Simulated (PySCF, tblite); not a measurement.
Isomers of C5H4N3 (doublet state), one GFN2-xTB conformer each. Single-point energies are computed at B3LYP/pcH-1 (PySCF, gas phase, no added dispersion term), electronic only. GFN2-xTB treats the open shell by occupation alone, and not every SCF solution was tested for stability.

Question: Rank them by B3LYP/pcH-1 energy, lowest first (kcal/mol).
A. `[N:1]#[C:2]/[CH:3]=[C:4](\[C:5]#[N:6])[CH2:7][NH:8]` (doublet state) with C3–C4–C7–N8 0°, C4–C7–N8–H 180°
B. `[N:1]#[C:2]/[CH:3]=[C:4](\[C:5]#[N:6])[CH:7][NH2:8]` (doublet state) with C3–C4–C7–N8 0°, C4–C7–N8–H 3° and 177°

Answer: B (0.0), A (31.5).

GFN2-xTB itself gives, in the same order: 0.0, 36.8. Both levels put the same isomer lowest.

Q: What happens when harmonic zero-point energies from GFN2-xTB frequencies are added?

A: 
| SMILES | ZPE (kcal/mol) | electronic (kcal/mol) | with ZPE (kcal/mol) |
| --- | --- | --- | --- |
| N#C/C=C(\C#N)[CH]N | 49.5 | 0.0 | 0.0 |
| N#C/C=C(\C#N)C[NH] | 48.5 | 31.5 | 30.4 |

The zero-point energies span 1.0 kcal/mol. The order is unchanged.

Wall-clock times with 12 atoms in the input: PySCF (2 runs), 43 to 57 s each. They ran on one thread of Arm Neoverse V1 or Arm Neoverse V2. Each time covers all that its run computed. The hosts were shared with other jobs.
